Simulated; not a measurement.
Exchange energies: the exact (Fock) value of the Kohn-Sham orbitals and density-functional approximations, in hartree. Species: Ra [Rn] 7s2; C4+ [He]; Ra2+ [Rn]. Calculated with a radial shooting solver on a logarithmic mesh with Libxc functionals: non-relativistic Kohn-Sham, exchange-only B88, spin-polarised, spherical densities, point nucleus. Every spin shell is full or empty, so the densities are truly spherical. Functionals are evaluated on that one density, not self-consistently.

| functional | Ra | C4+ | Ra2+ |
|---|---|---|---|
| exact | -401.264 | -3.51710 | -401.072 |
| LDA | -386.47 | -3.0216 | -386.27 |
| PBEsol | -394.16 | -3.3027 | -393.95 |
| RPBE | -400.19 | -3.5142 | -399.97 |
| WC | -398.72 | -3.3845 | -398.50 |
| AM05 | -387.18 | -3.1347 | -386.99 |
| SOGGA | -394.14 | -3.2949 | -393.92 |
| revTPSS | -397.52 | -3.5216 | -397.31 |
| SCAN | -401.28 | -3.5227 | -401.10 |
| r2SCAN | -400.31 | -3.5227 | -400.13 |
| MS2 | -398.43 | -3.5247 | -398.23 |
| Tao-Mo | -397.78 | -3.5247 | -397.57 |

Time and hardware: 3 timed runs behind this took 0.07 to 0.32 s of wall time each, on one thread (processor not recorded).
